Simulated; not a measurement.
Neutral neodymium, configuration [Xe] 4f4 6p2 (not the ground configuration).

Calculated with a radial shooting solver on a logarithmic mesh with Libxc functionals: non-relativistic Kohn-Sham, PBE, spin-polarised, spherical densities, point nucleus; open shells are filled with parallel spins first (spin-orbit coupling, left out, can overturn this in heavy ions); relativity is left out, which matters for an element this heavy.

Energy parts (eV):
| part | energy |
|---|---|
| total | -252694.77 |
| kinetic | 252614.60 |
| electron-nucleus | -598846.39 |
| Hartree | 99373.50 |
| exchange-correlation | -5836.48 |

Orbitals (lengths in bohr, moments of r in powers of bohr; r(max) is where P^2 peaks; r(90%) holds 90 % of the orbital's charge):
| orbital | occ. | eigenvalue (eV) | <r^4> | r(max) | r(90%) |
|---|---|---|---|---|---|
| 1s up | 1 | -41120.77 | 1.849e-06 | 0.01677 | 0.0450 |
| 1s down | 1 | -41120.76 | 1.849e-06 | 0.01677 | 0.0450 |
| 2s up | 1 | -6444.742 | 0.0003175 | 0.09211 | 0.166 |
| 2s down | 1 | -6444.716 | 0.0003175 | 0.09211 | 0.166 |
| 2p up | 3 | -6108.238 | 0.0002038 | 0.07181 | 0.149 |
| 2p down | 3 | -6108.221 | 0.0002037 | 0.07181 | 0.149 |
| 3s up | 1 | -1395.482 | 0.01227 | 0.2584 | 0.412 |
| 3s down | 1 | -1394.112 | 0.01224 | 0.2584 | 0.411 |
| 3p up | 3 | -1248.488 | 0.01139 | 0.2454 | 0.405 |
| 3p down | 3 | -1247.232 | 0.01136 | 0.2453 | 0.405 |
| 3d up | 5 | -974.6886 | 0.008524 | 0.1972 | 0.378 |
| 3d down | 5 | -973.7717 | 0.008489 | 0.1971 | 0.377 |
| 4s up | 1 | -275.8951 | 0.3096 | 0.5950 | 0.918 |
| 4s down | 1 | -272.7934 | 0.3094 | 0.5948 | 0.918 |
| 4p up | 3 | -220.2287 | 0.3620 | 0.6035 | 0.956 |
| 4p down | 3 | -217.1182 | 0.3620 | 0.6032 | 0.956 |
| 4d up | 5 | -122.1327 | 0.5448 | 0.6187 | 1.06 |
| 4d down | 5 | -119.0117 | 0.5478 | 0.6184 | 1.06 |
| 5s up | 1 | -38.7808 | 10.75 | 1.391 | 2.23 |
| 5s down | 1 | -37.0730 | 11.32 | 1.404 | 2.26 |
| 5p up | 3 | -24.0161 | 18.56 | 1.525 | 2.55 |
| 5p down | 3 | -22.6433 | 19.82 | 1.544 | 2.60 |
| 4f up | 4 | -7.5209 | 5.678 | 0.6467 | 1.75 |
| 4f down | 0 | -4.7645 | 7.873 | 0.6484 | 1.87 |
| 6p up | 2 | -2.4795 | 1887 | 4.936 | 8.12 |

The highest occupied level is 6p up at -2.479 eV. The configuration is held as typed, so some empty levels lie below it. The electron density at the nucleus is 1.534e+05 e/bohr^3. Summed over all electrons, <r^2> = 113.6 bohr^2, which gives a Langevin (diamagnetic) susceptibility term of -90 x 10^-6 cm^3/mol. The spin density at the nucleus is 0.098 e/bohr^3 (1s -0.013, 2s -0.123, 3s -2.136, 4s 0.106, 5s 2.265). Spin moment in Bohr magnetons: 6. The density falls to 0.001 e/bohr^3 at r = 5.79 bohr. Virial ratio -V/T = 2.00032.

Cost: the calculation behind this took 0.24 s on one thread (processor not recorded).
